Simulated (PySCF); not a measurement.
## Ionisation energy along the 18-electron series

Calculated with PySCF 2.14 and a two-component X2C-1e Hamiltonian (Gaussian nucleus, no Breit or QED terms), each ion in its own even-tempered basis scaled to its charge; GMP2 freezes 1s2 and drops the highest virtual spinors. Values in eV. NIST values: (m) measured, (s) semi-empirical, (t) theoretical.

```tsv
ion	configuration	GHF (spin-free)	GMP2 (spin-free)	GHF (screened spin-orbit)	GMP2 (screened spin-orbit)	NIST
Ra⁷⁰⁺	[Ar]	8964.5	8965.6	8739.0	8740.1	8730 ± 60 (t)
Ac⁷¹⁺	[Ar]	9217.1	9218.3	8979.7	8980.9	8970 ± 60 (t)
Th⁷²⁺	[Ar]	9473.7	9474.9	9223.9	9225.2	9220 ± 70 (t)
```

Between Z = 88 and Z = 90 the GMP2 (screened spin-orbit) value grows as Z to the power 2.40.
